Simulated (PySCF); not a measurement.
Molecule: sum formula H4O2F (charge -1, singlet). It need not be the lowest isomer of its formula. SMILES: O.O.[F-]
Structure (B3LYP-D3(BJ)/def2-TZVP (unnamed code) minimum search):
```xyz
7

F     -1.0559    -0.7653    -0.0692
O      0.7590     0.1506    -1.5713
H      0.7605     1.0220    -1.1628
H      0.0138    -0.3074    -1.0454
O      0.2414     0.5745     1.6369
H      1.1026     0.3285     1.2850
H     -0.3767     0.0443     1.0216
```
Charge -1, spin multiplicity 1.

Dispersion corrections to the total energy (kcal/mol) from the dftd3 and dftd4 libraries through PySCF: D3(BJ) without and D4 with the three-body term, each with the damping fitted for the functional named.

```json
[
 {"functional": "HSE06", "D3(BJ)": "-0.80", "D4": "…"},
 {"functional": "BP86", "D3(BJ)": "-1.99", "D4": "-1.71"},
 {"functional": "PBE", "D3(BJ)": "-1.47", "D4": "-1.34"},
 {"functional": "BHLYP", "D3(BJ)": "-1.68", "D4": "-1.34"},
 {"functional": "revPBE", "D3(BJ)": "-3.92", "D4": "-4.77"},
 {"functional": "B3LYP", "D3(BJ)": "-2.33", "D4": "…"},
 {"functional": "B2PLYP", "D3(BJ)": "-0.99", "D4": "…"}
]
```

Q: Fill in the missing entries.

A: 
- HSE06, D4: -1.02
- B3LYP, D4: -2.09
- B2PLYP, D4: -0.94
